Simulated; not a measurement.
U I, configuration [Hg] 5f3 6p5 6d1 7s2 7p1 (not the ground configuration). Method: Dirac Kohn-Sham, SOGGA, spin-unpolarised, spherical densities, point nucleus; open shells fill j = l - 1/2 first; computed with a radial shooting solver on a logarithmic mesh with Libxc functionals.

X-ray form factor f0, the Fourier transform of the density (f0(0) = 92):

| sin(theta)/lambda (1/angstrom) | f0 (electrons) |
|---|---|
| 0.05 | 90.050 |
| 0.1 | 85.811 |
| 0.15 | 81.265 |
| 0.2 | 76.911 |
| 0.25 | 72.721 |
| 0.3 | 68.713 |
| 0.4 | 61.494 |
| 0.5 | 55.408 |
| 0.6 | 50.230 |
| 0.8 | 41.852 |
| 1 | 35.454 |
| 1.25 | 29.262 |
| 1.5 | 24.358 |
| 2 | 17.734 |

Run time: the run behind this needed 0.23 s (wall time) on one thread (processor not recorded).
